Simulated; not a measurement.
Results of a calculation; reference values are marked as such.
Cn, configuration [Rn] 5f14 6d10 7s2 (a chosen configuration; the ground configuration is not known).

Code: a radial shooting solver on a logarithmic mesh with Libxc functionals. Model: scalar-relativistic Kohn-Sham, LDA (Slater exchange, Perdew-Wang correlation), spin-polarised, spherical densities, finite nucleus; Fermi nuclear charge, rms radius 6.07 fm (estimated from 0.836 A^(1/3) + 0.57 fm).

Energy parts (hartree):
part                        energy
total                  -46886.9235
kinetic                 62011.0628
electron-nucleus      -124955.5936
Hartree                 16718.4817
exchange-correlation     -660.8744

Orbitals (lengths in bohr, moments of r in powers of bohr):
[
 {"orbital": "1s", "occ.": "2", "eigenvalue (hartree)": "-7056.174", "<r^4>": "6.236e-08", "<1/r>": "186.9"},
 {"orbital": "2s", "occ.": "2", "eigenvalue (hartree)": "-1436.199", "<r^4>": "7.589e-06", "<1/r>": "44.13"},
 {"orbital": "2p", "occ.": "6", "eigenvalue (hartree)": "-1079.780", "<r^4>": "9.219e-06", "<1/r>": "31.37"},
 {"orbital": "3s", "occ.": "2", "eigenvalue (hartree)": "-384.6432", "<r^4>": "0.0002705", "<1/r>": "15.72"},
 {"orbital": "3p", "occ.": "6", "eigenvalue (hartree)": "-289.5659", "<r^4>": "0.0004019", "<1/r>": "12.28"},
 {"orbital": "3d", "occ.": "10", "eigenvalue (hartree)": "-231.6966", "<r^4>": "0.0003246", "<1/r>": "11.04"},
 {"orbital": "4s", "occ.": "2", "eigenvalue (hartree)": "-109.5851", "<r^4>": "0.005052", "<1/r>": "6.873"},
 {"orbital": "4p", "occ.": "6", "eigenvalue (hartree)": "-78.81904", "<r^4>": "0.008229", "<1/r>": "5.578"},
 {"orbital": "4d", "occ.": "10", "eigenvalue (hartree)": "-56.81825", "<r^4>": "0.01002", "<1/r>": "4.988"},
 {"orbital": "4f", "occ.": "14", "eigenvalue (hartree)": "-36.37309", "<r^4>": "0.009105", "<1/r>": "4.628"},
 {"orbital": "5s", "occ.": "2", "eigenvalue (hartree)": "-28.26134", "<r^4>": "0.07288", "<1/r>": "3.261"},
 {"orbital": "5p", "occ.": "6", "eigenvalue (hartree)": "-17.99340", "<r^4>": "0.1339", "<1/r>": "2.661"},
 {"orbital": "5d", "occ.": "10", "eigenvalue (hartree)": "-9.98571", "<r^4>": "0.2307", "<1/r>": "2.270"},
 {"orbital": "5f", "occ.": "14", "eigenvalue (hartree)": "-2.67248", "<r^4>": "0.5754", "<1/r>": "1.829"},
 {"orbital": "6s", "occ.": "2", "eigenvalue (hartree)": "-5.00332", "<r^4>": "1.282", "<1/r>": "1.478"},
 {"orbital": "6p", "occ.": "6", "eigenvalue (hartree)": "-2.26004", "<r^4>": "3.381", "<1/r>": "1.131"},
 {"orbital": "6d", "occ.": "10", "eigenvalue (hartree)": "-0.30615", "<r^4>": "24.27", "<1/r>": "0.7451"},
 {"orbital": "7s", "occ.": "2", "eigenvalue (hartree)": "-0.35095", "<r^4>": "74.91", "<1/r>": "0.5183"}
]

The highest occupied level is 6d at -8.331 eV. The density falls to 0.001 e/bohr^3 at r = 4.29 bohr. Summed over all electrons, <r^2> = 78.05 bohr^2, which gives a Langevin (diamagnetic) susceptibility term of -61.8 x 10^-6 cm^3/mol. The electron density at the nucleus is 4.034e+07 e/bohr^3 (large components only).

The calculation behind this needed 0.28 s of wall time on one thread (processor not recorded).
